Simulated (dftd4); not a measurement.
C5H11O3, charge -1, singlet, geometry from GFN2-xTB (a state made from the parent by changing its charge); dftd4 with D4 for hf.

The dftd4 input:
```
$ dftd4 mol.xyz --func hf --charge -1 --json dftd4.json --noedisp --grad

# file mol.xyz
19

C     -3.93813186     0.42639056    -0.18092036
O     -2.66673274     0.37620914     0.39975709
C     -1.67106276    -0.04251117    -0.51103363
C     -0.30625530    -0.04512537     0.17319723
O      0.62913748    -0.50248614    -0.75970812
C      1.92040989    -0.78570668    -0.19492530
C      2.73596814     0.41856462     0.40718386
O      3.94841891     0.08901534     0.74170506
H     -4.25123502    -0.56067449    -0.54990048
H     -3.96872453     1.13338012    -1.02186076
H     -4.62798104     0.75731419     0.59446895
H     -1.89534388    -1.05535982    -0.88046116
H     -1.63840267     0.63301139    -1.37882993
H     -0.33803835    -0.70667956     1.05412469
H     -0.07216048     0.96936563     0.52334192
H      2.49653426    -1.20090522    -1.02455141
H      1.81384710    -1.56113191     0.57912330
H      2.65500603     1.24483778    -0.38776092
H      2.09434067     0.81526367     1.27726250
```

What the program printed (banner, timings and long lists left out):

```
                    ____  _____ _____     ____  _  _
      -------------|  _ \|  ___|_   _|---|  _ \| || |------------
     |             | | | | |_    | | ___ | | | | || |_           |
     |             | |_| |  _|   | ||___|| |_| |__   _|          |
     |             |____/|_|     |_|     |____/   |_|            |
     |             ===================================           |
     |            E. Caldeweyher, S. Ehlert & S. Grimme          |
     |          Mulliken Center for Theoretical Chemistry        |
     |                    University of Bonn                     |
      -----------------------------------------------------------

Rational (Becke-Johnson) damping: hf-D4-ATM
---------------------
  s6         1.0000
  s8         1.6168
  s9         1.0000
  a1         0.4496
  a2         3.3574
 alp        16.0000
--------------------

Dispersion energy:      -5.3218561554737E-02 Eh

Gradient norm:           3.6925182308186E-03 Eh/a0
--------------------------------------------------
     #    Z           dE/dx      dE/dy      dE/dz
--------------------------------------------------
     1    6 C    -1.541E-03  2.123E-04 -1.514E-04
     2    8 O    -8.313E-04  2.711E-04  5.293E-04
     3    6 C    -1.980E-04 -1.170E-04 -5.297E-04
     4    6 C    -4.504E-04  4.622E-05  4.340E-04
     5    8 O     1.049E-04 -7.084E-04 -9.433E-04
     6    6 C     6.573E-04 -8.723E-04 -3.403E-04
     7    6 C     9.688E-04  7.722E-04  2.689E-04
     8    8 O     1.441E-03  3.727E-04  6.071E-04
     9    1 H    -4.334E-04 -4.662E-05  3.400E-05
    10    1 H    -3.939E-04  1.837E-04 -2.979E-05
    11    1 H    -2.132E-04  6.269E-05  9.719E-05
    12    1 H    -5.597E-05 -3.103E-04 -1.929E-04
    13    1 H     2.981E-05  1.597E-04 -3.327E-04
    14    1 H    -1.580E-04 -1.712E-04  3.461E-04
    15    1 H    -2.152E-04  3.318E-04  1.641E-04
    16    1 H     5.624E-05 -3.206E-04 -3.254E-04
    17    1 H     1.430E-04 -5.270E-04  2.886E-06
    18    1 H     4.770E-04  3.376E-04  1.911E-05
    19    1 H     6.123E-04  3.233E-04  3.429E-04
--------------------------------------------------

Virial:
--------------------------------------------------
      component           x          y          z
--------------------------------------------------
          x       4.892E-02 -1.055E-03  3.950E-03
          y      -1.055E-03  8.764E-03  3.143E-03
          z       3.950E-03  3.143E-03  7.260E-03
--------------------------------------------------

[Info] Dispersion results written to 'dftd4.txt'
[Info] JSON dump of results written to 'dftd4.json'
```
